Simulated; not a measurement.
Cartesian coordinates in Å:
```
C -1.138 0.919 -0.102
Si 0.178 -0.318 0.260
O -0.550 -1.765 0.463
F 0.944 0.122 1.593
Te 1.938 -0.566 -1.499
H -1.661 0.657 -1.024
H -0.706 1.914 -0.223
H -1.862 0.947 0.716
H 0.011 -2.531 0.601
H 2.847 0.620 -0.784
```

Total charge 0; spin multiplicity 1. Te: def2 effective core potential.

List the B3LYP/def2-TZVPP orbital energies in eV (the Gaussian-basis code of the program). (An estimate is asked.)

Computed: Occupied: -1800.64, -671.48, -521.06, -276.69, -170.39, -144.95, -119.62, -119.52, -119.35, -100.32, -100.30, -100.23, -43.37, -43.33, -43.17, -43.08, -43.07, -32.47, -27.98, -19.58, -17.50, -15.56, -14.07, -12.42, -12.35, -11.61, -11.37, -11.14, -10.22, -9.94, -9.53, -7.93, -6.40. Lowest empty: -0.85, 0.04, 0.59, 1.09, 1.32, 2.09, 2.58, 2.75.

B3LYP here is the variant with VWN-RPA as its local correlation; programs differ in this.
